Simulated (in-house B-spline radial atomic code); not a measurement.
Successive ionisation energies of francium; each step leads to the configuration of the next row (after the last: [Ar] 3d10 4s2 4p3). NIST's values go from ground level to ground level; the uncertainty of those that are theory runs from under 0.1 % in few-electron ions to several per cent in heavy many-electron ones. Computed with a radial B-spline atomic code at the basis-set limit: non-relativistic Hartree-Fock, average of the configuration, point nuclei.

This level leaves out relativity, spin-orbit splitting included, which matters for heavy ions.

```
  ion      configuration  ionisation energy (eV)  tabulated value (eV)  computed minus tabulated (eV)  highest orbital  largest mean radius (bohr)
Fr35+      [Kr] 4d10 4f6                  1464.2                  1460                              4               4f                     0.37445
Fr36+      [Kr] 4d10 4f5                       ?                     ?                              ?                ?                           ?
Fr37+      [Kr] 4d10 4f4                  1596.1                  1600                             -4               4f                     0.37082
Fr38+      [Kr] 4d10 4f3                  1663.6                  1670                             -6               4f                       0.369
Fr39+      [Kr] 4d10 4f2                  1732.1                  1740                             -8               4f                     0.36719
Fr40+      [Kr] 4d10 4f1                  1801.6                  1810                             -8               4f                     0.36537
Fr41+          [Kr] 4d10                  2132.2                  2119                             13               4d                     0.36355
Fr42+           [Kr] 4d9                  2196.9                  2182                             15               4d                     0.36203
Fr43+           [Kr] 4d8                       ?                     ?                              ?                ?                           ?
Fr44+           [Kr] 4d7                  2328.2                  2317                             11               4d                     0.35901
Fr45+           [Kr] 4d6                  2394.8                  2384                             11               4d                     0.35752
Fr46+           [Kr] 4d5                  2462.0                  2450                             12               4d                     0.35603
Fr47+           [Kr] 4d4                  2529.7                  2564                            -34               4d                     0.35456
Fr48+           [Kr] 4d3                  2598.1                  2631                            -33               4d                      0.3531
Fr49+           [Kr] 4d2                  2667.0                  2706                            -39               4d                     0.35164
Fr50+           [Kr] 4d1                       ?                     ?                              ?                ?                           ?
Fr51+  [Ar] 3d10 4s2 4p6                  2998.3                  3049                            -51               4p                     0.34876
Fr52+  [Ar] 3d10 4s2 4p5                  3065.1                  3115                            -50               4p                     0.34753
Fr53+  [Ar] 3d10 4s2 4p4                  3132.3                  3190                            -58               4p                     0.34631
```

Question: Fill in the row of Fr36+.

Answer: ionisation energy (eV): 1529.7; tabulated value (eV): 1530; computed minus tabulated (eV): 0; highest orbital: 4f; largest mean radius (bohr): 0.37264.

Question: Fill in the row of Fr43+.

Answer: ionisation energy (eV): 2262.3; tabulated value (eV): 2247; computed minus tabulated (eV): 15; highest orbital: 4d; largest mean radius (bohr): 0.36052.

Question: Fill in the row of Fr50+.

Answer: ionisation energy (eV): 2736.6; tabulated value (eV): 2774; computed minus tabulated (eV): -37; highest orbital: 4d; largest mean radius (bohr): 0.3502.

Time and hardware: 20 timed runs behind this took 0.04 to 0.09 s of wall time each (median 0.07 s), on one thread (processor not recorded).
